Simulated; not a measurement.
Reaction (ligand exchange at the Sn–O bond): `O=C[O][SnH3]` + `CC(=O)O` → `CC(=O)[O][SnH3]` + `O=CO`

Computed with an electronic-structure code on PBE0-D4/def2-TZVP structures; ΔE is electronic, products minus reactants. CCSD(T)/CBS is the MP2 limit (def2-TZVPP, def2-QZVPP) plus CCSD(T) − MP2 in def2-TZVPP, frozen cores. This one scheme is used for every species. DFT in def2-TZVPP. B3LYP here is the variant with VWN-RPA as its local correlation; programs differ in this. HSE06 is defined as in plane-wave codes. def2 core potentials past Kr. For Sn outer-core shells are correlated without core-valence functions, which leaves a few kJ/mol of doubt a bond. Each species was taken in one conformer, which may not be the lowest. Close contacts that the SMILES don't draw, and that count in the energies: Sn···O 2.65 Å in `CC(=O)[O][SnH3]`.

```csv
level,ΔE (kJ/mol),difference from CCSD(T)/CBS
LDA (SPW92),1.3,1.6
B3LYP-D4,0.8,1.1
HSE06-D4,0.6,0.9
CAM-B3LYP-D4,1.1,1.4
ωB97M-V,0.9,1.2
PBE,2.0,2.3
HSE06,1.8,2.1
RPA@PBE/def2-TZVPP,-0.8,-0.5
HF/def2-SVP,1.9,2.2
MP2/def2-TZVPP,-0.1,0.2
CCSD(T)/CBS,-0.3,0
```

Largest T1 diagnostic among the species: 0.017.

Leaving LDA and LC-ωPBE aside and taking each functional with its dispersion term where it has one, the values, not all of them listed here, spread over 1.6 kJ/mol, from revPBE-D4 to B2PLYP.

CCSD(T)/CBS has its own doubt, a few kJ/mol and more with outer-core shells, so smaller differences from it don't rank the levels.

Wall times of runs on species here (5 to 11 atoms): revPBE-D4/def2-TZVPP single point (4 runs), 0.85 to 2.7 s each on 2 to 4 threads; CAM-B3LYP-D4/def2-TZVPP single point (4 runs), 1.3 to 4.3 s each on 2 to 4 threads; MP2/def2-QZVPP single point (3 runs), 8.5 to 22 s each on 2 to 4 threads; CCSD(T)/def2-QZVPP single point, 8 min on 2 threads. They ran on various AMD EPYC and Arm Neoverse processors (where recorded). Some hosts were shared, and the program was a development build.
